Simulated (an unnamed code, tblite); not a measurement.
Forces on trans-V(py)2Cl4 (C₁₀H₁₀Cl₄N₂V) at its PBE-D4/def2-SVP geometry. Total charge 0; doublet.

The xTB rows come from tblite. Single mean-field runs in def2-TZVP are fitted with def2-universal-jkfit.

GFN1-xTB (tblite), largest force 0.88 eV/Å:

```xyz
27
positions Å, forces eV/Å
C    -0.351    2.518   -1.705    0.119    0.276    0.298
C    -0.350    3.873   -2.051    0.076   -0.167    0.269
C     0.049    4.820   -1.097   -0.002   -0.190    0.042
C     0.435    4.370    0.173   -0.080   -0.265   -0.171
C     0.409    2.999    0.446   -0.118    0.124   -0.387
C    -1.134   -2.669    0.988    0.281   -0.251   -0.035
C    -1.187   -4.028    1.312    0.262    0.184   -0.132
C    -0.050   -4.821    1.100   -0.001    0.175   -0.039
C     1.101   -4.221    0.569   -0.252    0.229    0.036
C     1.077   -2.856    0.271   -0.286   -0.204    0.146
Cl    0.996   -0.453   -1.990    0.135   -0.041   -0.112
Cl   -0.994    0.473    1.984   -0.136    0.014    0.119
Cl   -2.026   -0.204   -1.006   -0.187   -0.013   -0.016
Cl    2.027    0.215    1.004    0.186   -0.014    0.017
N     0.022    2.092   -0.478    0.010    0.860   -0.194
N    -0.021   -2.099    0.478   -0.007   -0.707    0.154
V     0.001    0.005   -0.002   -0.001   -0.019    0.005
H    -0.656    1.735   -2.414    0.123    0.454    0.245
H    -0.663    4.170   -3.062    0.169   -0.126    0.538
H     0.060    5.893   -1.341   -0.006   -0.557    0.126
H     0.757    5.068    0.959   -0.173   -0.343   -0.432
H     0.701    2.593    1.425   -0.115    0.308   -0.417
H    -1.994   -1.999    1.132    0.338   -0.412   -0.022
H    -2.114   -4.449    1.726    0.501    0.199   -0.218
H    -0.061   -5.894    1.345    0.005    0.554   -0.127
H     2.018   -4.799    0.383   -0.498    0.285    0.108
H     1.949   -2.333   -0.147   -0.344   -0.354    0.198
```

GFN2-xTB (tblite), largest force 0.71 eV/Å:

```
C 0.227 0.065 0.674
C 0.036 -0.044 0.117
C -0.002 -0.159 0.035
C -0.037 -0.089 -0.087
C -0.232 -0.226 -0.634
C 0.617 0.012 -0.208
C 0.138 0.039 -0.057
C -0.001 0.149 -0.033
C -0.132 0.063 0.031
C -0.616 0.115 0.187
Cl -0.242 0.127 0.605
Cl 0.240 -0.152 -0.598
Cl 0.556 0.059 0.336
Cl -0.556 -0.087 -0.334
N 0.008 0.624 -0.141
N -0.005 -0.530 0.113
V -0.001 0.016 -0.003
H 0.139 0.423 0.303
H 0.203 -0.134 0.643
H -0.007 -0.671 0.152
H -0.208 -0.395 -0.523
H -0.132 0.254 -0.455
H 0.387 -0.368 -0.048
H 0.602 0.220 -0.257
H 0.006 0.667 -0.153
H -0.598 0.323 0.134
H -0.392 -0.302 0.203
```

PBE-D4/def2-TZVP (unnamed code), largest force 0.37 eV/Å:

```
C -0.022 0.126 -0.088
C 0.013 -0.020 0.041
C -0.001 -0.068 0.015
C -0.013 -0.036 -0.029
C 0.022 0.155 0.027
C -0.062 -0.126 0.057
C 0.046 0.015 -0.020
C -0.002 0.067 -0.015
C -0.040 0.023 0.008
C 0.058 -0.137 0.013
Cl 0.037 -0.006 -0.026
Cl -0.037 0.007 0.027
Cl -0.043 0.005 -0.001
Cl 0.042 -0.003 -0.005
N 0.004 0.143 -0.031
N -0.001 -0.163 0.029
V 0.000 0.000 0.002
H 0.101 0.280 0.225
H 0.095 -0.081 0.305
H -0.004 -0.314 0.071
H -0.097 -0.203 -0.241
H -0.096 0.158 -0.324
H 0.282 -0.237 -0.042
H 0.282 0.121 -0.125
H 0.003 0.311 -0.071
H -0.281 0.171 0.059
H -0.284 -0.189 0.141
```

Wall times with 27 atoms in the input: PBE-D4/def2-TZVP single point in the unnamed code, 20 s on one NVIDIA H100 GPU, with 2 threads of AMD EPYC 7R13. The times give a sense of scale. The hosts and some GPUs were shared with other jobs. The unnamed code was a development build.
